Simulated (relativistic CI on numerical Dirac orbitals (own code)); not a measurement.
## Es19+: sensitivity of the levels to the model

Base calculation: Dirac-Coulomb-Breit CI, separate exchange-only KLI orbitals for each configuration, model QED, unscaled Slater integrals.

Configurations in the expansion (outside the closed core [Kr] 4d10 4f14 5s2): 5p6 5d10 6s2, 5p6 5d10 6s 5f, 5p6 5d10 6s 6p, 5p6 5d10 6s 6d, 5p6 5d9 6s2 5f, 5p6 5d10 6s 6f, 5p6 5d10 5f 6d, 5p6 5d10 6p 6d, 5p6 5d10 5f 5g, 5p6 5d10 6s 6g, 5p6 5d10 6s 5g, 5p6 5d10 5g 6p, 5p6 5d10 6s 7s, 5p6 5d9 6s2 5g, 5p6 5d9 6s2 6p, 5p6 5d10 6s 7p, 5p5 5d10 6s2 5f, 5p6 5d10 5f 6g, 5p6 5d10 6p 6g, 5p6 5d10 5f2, 5p6 5d9 5f3, 5p6 5d10 6p2, 5p6 5d9 5f 6p2, 5p6 5d10 5f 6p, 5p6 5d9 5f2 6p, 5p6 5d10 6d2, 5p6 5d9 5f 6d2, 5p6 5d10 5g2, 5p6 5d9 5f 5g2, 5p6 5d10 5f 6f, 5p6 5d9 5f2 6f. Double excitations out of closed p, d and f shells are left out; levels of such configurations are missing from the list, as are those of other unlisted configurations, and high levels can miss mixing partners. Some configurations lack a partner that the ground configuration has and come out too high, among them 5p6 5d9 6s2 5g, 5p6 5d9 6s2 6p, 5p5 5d10 6s2 5f.

Variants: (1) configuration mixing switched off. Shifts of the energy above 5p6 5d10 6s2 1S_0, in cm⁻¹, for the lowest level and the first level of each name with at least 55 % of one term (blank where a level changes its place among those of its configuration and J or its character, or is not in the variant):

```
               Level    Base   Δ(1)
   5p6 5d10 6s2 1S_0       0      0
5p6 5d10 6s 5f 3F°_2  143304  +6857
5p6 5d10 6s 5f 3F°_3  147321  +7082
5p6 5d10 6s 5f 3F°_4  166416  +6860
5p6 5d10 6s 5f 1F°_3  175983  +7648
5p6 5d10 6s 6p 3P°_0  218776  +1489
5p6 5d10 6s 6p 3P°_1  235197  +8579
   5p6 5d10 5f2 3H_4  319461  -6123
   5p6 5d10 5f2 3F_2  329923  -4842
   5p6 5d10 5f2 3H_5  340702  -6344
   5p6 5d10 5f2 3F_3  347355  -5476
   5p6 5d10 5f2 3H_6  356992  -6324
   5p6 5d10 5f2 3P_0  361256  -3291
   5p6 5d10 5f2 3F_4  370886  -5592
```

At this charge transitions that keep the count of f electrons are usually good to a few per cent. Terms inside the open d or f shell come out 10 to 20 % too wide with unscaled integrals. Levels that differ in their count of f electrons can be misplaced by several ten thousand cm⁻¹, since the correlation energy of f electrons is missing or only estimated; rates across such gaps can be off by orders of magnitude.

Ionisation energy from one configuration of each of the two ions, the ground ones as tabulated or assumed: base 398.64 eV. The NIST ASD value (theoretical) is 398 ± 4 eV.

LS names give the leading component of a level, which can be under half, so a name can repeat, a term be missing and a line seem to break the LS rules.

Of two timed runs behind this, the shorter needed 6.8 s of wall time and the longer 7 s, on one thread of Intel Xeon 6975P-C (Granite Rapids). The hosts were shared with other jobs.
